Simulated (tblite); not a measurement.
C5H12O2Si.
Numbering: `[CH3:1][CH2:2][O:3][C@@H:4]1[CH2:5][O:6][SiH2:7][CH2:8]1` (hydrogens: H9, H10, H11 on C1; H12, H13 on C2; H14 on C4; H15, H16 on C5; H17, H18 on Si7; H19, H20 on C8)

Cartesian coordinates in Å at the GFN2-xTB level; atoms count from 1:
```xyz
20
C5H12O2Si angstrom
C     -3.198   -0.214    0.064
C     -1.805   -0.377   -0.523
O     -0.862   -0.182    0.510
C      0.476   -0.365    0.119
C      1.328   -0.430    1.396
O      2.667   -0.152    1.090
Si     2.895    0.703   -0.285
C      1.050    0.764   -0.746
H     -3.355   -0.944    0.852
H     -3.302    0.780    0.490
H     -3.946   -0.353   -0.711
H     -1.683   -1.386   -0.949
H     -1.648    0.353   -1.330
H      0.580   -1.320   -0.424
H      0.945    0.310    2.106
H      1.277   -1.418    1.860
H      3.706   -0.092   -1.203
H      3.457    2.013    0.022
H      0.594    1.705   -0.435
H      0.820    0.616   -1.798
```

Computed with GFN2-xTB (tblite): harmonic, unscaled wavenumbers at the GFN2-xTB geometry, gas phase. The method is semi-empirical: single wavenumbers can be off by several per cent or more. Modes of hydrogen on silicon can be 10 to 20 % off. One conformer, not necessarily the lowest.

Harmonic wavenumbers (cm⁻¹): 51.6, 77.8, 97.6, 127.9, 185.2, 210.2, 307.8, 367.6, 447.2, 460.0, 478.7, 573.4, 583.1, 673.8, 779.0, 789.3, 799.4, 817.6, 839.5, 897.1, 930.0, 983.9, 1066.7, 1085.3, 1110.8, 1111.9, 1131.4, 1149.6, 1154.7, 1199.0, 1210.5, 1254.0, 1282.7, 1315.0, 1326.9, 1351.3, 1400.1, 1474.1, 1479.0, 1486.9, 1494.8, 1497.4, 2282.9, 2304.6, 2824.4, 2837.0, 2878.0, 2936.2, 2968.6, 2986.4, 3017.5, 3047.3, 3052.7, 3056.6.

A = 4845, B = 828.0, C = 742.3 MHz; mass 132.061 u (most abundant isotopes); point group C1, symmetry number 1.

Task: What is the zero-point energy?

Result: ½Σν̃ = 35626 cm⁻¹ = 101.86 kcal/mol.

Task: Entropy at 350 K, 1 bar (ideal gas, RRHO, classical rotation)?

Result: Translation 41.37, rotation 29.55, vibration 32.88: S = 103.8 cal/(mol K).

Task: And Cp and H(350 K) − H(0)?

Result: Cp = 43.46 cal/(mol K), of which vibrations give 35.51 (their classical limit is 54 R = 107.3); H(350 K) − H(0) = 8.84 kcal/mol without the zero-point energy, 6.06 from vibrations.

Task: Blend soft modes into free rotors: weight 1/[1 + (100 cm⁻¹/ν̃)⁴] for the oscillator and the rest for a rotor with moment μB/(μ + B), μ = h/(8π²ν), B = 10⁻⁴⁴ kg m². What vibrational entropy results?

Result: 30.29 cal/(mol K) in place of 32.88, which changes −T·S at 350 K by +0.91 kcal/mol.

Task: How do the functions run with temperature in this model?

Result: 
```json
{"T (K)": "100", "S (cal/(mol K))": "69.2", "Cp (cal/(mol K))": "18.1", "H − H(0) (kcal/mol)": "1.29", "G − H(0) (kcal/mol)": "-5.63", "ln q(vib)": "1.64"}
{"T (K)": "200", "S (cal/(mol K))": "84.5", "Cp (cal/(mol K))": "27.3", "H − H(0) (kcal/mol)": "3.55", "G − H(0) (kcal/mol)": "-13.34", "ln q(vib)": "4.13"}
{"T (K)": "300", "S (cal/(mol K))": "97.5", "Cp (cal/(mol K))": "38.0", "H − H(0) (kcal/mol)": "6.81", "G − H(0) (kcal/mol)": "-22.45", "ln q(vib)": "6.59"}
{"T (K)": "500", "S (cal/(mol K))": "121.8", "Cp (cal/(mol K))": "58.0", "H − H(0) (kcal/mol)": "16.50", "G − H(0) (kcal/mol)": "-44.43", "ln q(vib)": "11.60"}
{"T (K)": "800", "S (cal/(mol K))": "153.8", "Cp (cal/(mol K))": "77.7", "H − H(0) (kcal/mol)": "37.13", "G − H(0) (kcal/mol)": "-85.92", "ln q(vib)": "19.05"}
{"T (K)": "1000", "S (cal/(mol K))": "172.1", "Cp (cal/(mol K))": "86.2", "H − H(0) (kcal/mol)": "53.57", "G − H(0) (kcal/mol)": "-118.55", "ln q(vib)": "23.77"}
```

q(vib) and H(0) count from the zero-point level.

Task: Which modes carry the vibrational entropy at 350 K?

Result: 51.6 cm⁻¹: 5.07; 77.8 cm⁻¹: 4.26; 97.6 cm⁻¹: 3.82; 127.9 cm⁻¹: 3.29; 185.2 cm⁻¹: 2.58; 210.2 cm⁻¹: 2.34 cal/(mol K); the other 48 give 11.53 together.

Task: What must be added to the electronic energy to get the Gibbs energy at 350 K and 1 bar?

Result: ZPE + [H(350 K) − H(0)] − T·S = 101.86 + 8.84 − 36.33 = 74.37 kcal/mol.

Hindered rotation and anharmonicity are outside this model. Other conformers, if any are populated, would add a mixing term that is left out. The structure is chiral; the term R ln 2 for an equal mix with its mirror image is left out.

Run time: the GFN2-xTB harmonic vibrations run behind this (20 atoms in its input) took 0.84 s of wall time on one thread of Arm Neoverse V1. The host was shared with other jobs.
